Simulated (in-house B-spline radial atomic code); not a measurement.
Configurations of neutral copernicium, with energies counted from [Rn] 5f14 6d10 7s2. Level of theory: Dirac-Hartree-Fock, average of configuration, Fermi nucleus of rms radius 6.07159 fm; calculated with a radial B-spline atomic code at the basis-set limit. Energies include first-order Breit, QED and recoil terms.

Occupations are held fixed; configurations that lie above the ionisation limit could autoionise.

```
                                         configuration  E - E(ref) (eV)  highest orbital  its <r> (bohr)
                          [Rn] 5f14 6d10 7s1 (11p1/2)1           11.168           11p1/2           49.45
                           [Rn] 5f14 6d10 7s1 (7g7/2)1           11.296            7g7/2            63.5
[Xe] 4f14 5d10 5f14 6s2 (6p1/2)1 (6p3/2)4 6d10 7s2 8s1           104.18            8s1/2           7.785
[Xe] 4f14 (5d3/2)4 (5d5/2)5 5f14 6s2 6p6 6d10 7s2 10s1           281.09           10s1/2           27.49
 [Xe] 4f14 (5d3/2)3 (5d5/2)6 5f14 6s2 6p6 6d10 7s2 9s1           310.87            9s1/2           16.14
```

Order these further configurations by energy, lowest first.
A. [Xe] 4f14 5d10 5f14 6s2 (6p1/2)1 (6p3/2)4 6d10 7s2 (9d3/2)1
B. [Rn] 5f14 6d10 7s1 (8p3/2)1
C. [Rn] 5f14 6d10 7s1 (9p3/2)1
D. [Rn] (5f5/2)5 (5f7/2)8 6d10 7s2 (7d3/2)1
E. [Xe] 4f14 (5d3/2)4 (5d5/2)5 5f14 6s2 6p6 6d10 7s2 (8d3/2)1

B (10.074 eV), C (10.736 eV), D (81.457 eV), A (106.36 eV), E (281 eV).

Timing: 11 timed runs behind this took 2.2 to 9.2 s of wall time each (median 6.3 s), on one thread (processor not recorded).
